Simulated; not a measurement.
Values are calculated unless marked as measured or tabulated.
Species: Cu4+. Configuration: [Ne] 3s2 3p5 3d7 4s1 (not the ground configuration). Code: a radial shooting solver on a logarithmic mesh with Libxc functionals. Model: scalar-relativistic Kohn-Sham, B86b exchange with PBE correlation, spin-unpolarised, spherical densities, point nucleus.

X-ray form factor f0, the Fourier transform of the density (f0(0) = 25):

| sin(theta)/lambda (1/angstrom) | f0 (electrons) |
|---|---|
| 0.05 | 24.754 |
| 0.1 | 24.055 |
| 0.15 | 23.001 |
| 0.2 | 21.716 |
| 0.25 | 20.314 |
| 0.3 | 18.880 |
| 0.4 | 16.120 |
| 0.5 | 13.675 |
| 0.6 | 11.640 |
| 0.8 | 8.808 |
| 1 | 7.223 |
| 1.25 | 6.101 |
| 1.5 | 5.284 |
| 2 | 3.837 |

The calculation behind this took 0.17 s (wall time) on one thread (processor not recorded).
